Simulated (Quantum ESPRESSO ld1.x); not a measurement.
Results of a calculation; reference values are marked as such.
Task: All-electron atom: U XLIII in [Kr] 4d10 4f4. Code: ld1.x of Quantum ESPRESSO 7.5. Model: scalar-relativistic Kohn-Sham, LDA (Slater exchange, Perdew-Zunger correlation), spin-polarised, spherical densities, point nucleus; open shells are filled with parallel spins first. Some entries of the table are withheld. Estimate them.

| orbital | occ. | eigenvalue (Ry) | r(max) (bohr) | <1/r> (bohr^-1) |
|---|---|---|---|---|
| 1s down | 1 | -8656.86 | 0.0081 | 123.0 |
| 1s up | 1 | -8656.86 | 0.0081 | 123.0 |
| 2s up | 1 | -1723.45 | 0.048 | 28.96 |
| 2s down | 1 | -1723.42 | 0.048 | 28.96 |
| 2p up | 3 | -1453.24 | 0.041 | 24.15 |
| 2p down | 3 | -1453.22 | 0.041 | 24.15 |
| 3s up | 1 | -530.001 | 0.136 | 10.72 |
| 3s down | 1 | -529.512 | 0.136 | 10.72 |
| 3p up | 3 | -454.814 | 0.140 | 9.369 |
| 3p down | 3 | -454.302 | 0.140 | 9.376 |
| 3d up | 5 | -390.340 | 0.113 | 8.690 |
| 3d down | 5 | -389.934 | 0.113 | 8.697 |
| 4s up | 1 | -219.306 | 0.296 | 4.927 |
| 4s down | 1 | -218.648 | 0.296 | 4.920 |
| 4p up | 3 | -193.087 | 0.315 | 4.398 |
| 4p down | 3 | -192.477 | 0.315 | 4.390 |
| 4d up | 5 | -167.923 | 0.313 | (1) |
| 4d down | 5 | -167.317 | 0.313 | (2) |
| 4f up | 4 | -143.480 | 0.260 | 3.791 |
| 4f down | 0 | -142.767 | 0.260 | 3.785 |
| 5s up | 0 | -117.556 | 0.557 | (3) |
| 5s down | 0 | -117.259 | 0.557 | (4) |
| 5p up | 0 | (5) | 0.594 | 2.449 |
| 5p down | 0 | (6) | 0.594 | 2.443 |

Result: 
(1) 4d up <1/r> (bohr^-1): 4.058
(2) 4d down <1/r> (bohr^-1): 4.050
(3) 5s up <1/r> (bohr^-1): 2.678
(4) 5s down <1/r> (bohr^-1): 2.673
(5) 5p up eigenvalue (Ry): -106.527
(6) 5p down eigenvalue (Ry): -106.263

Timing: the calculation behind this needed 0.99 s of wall time on one thread (processor not recorded).
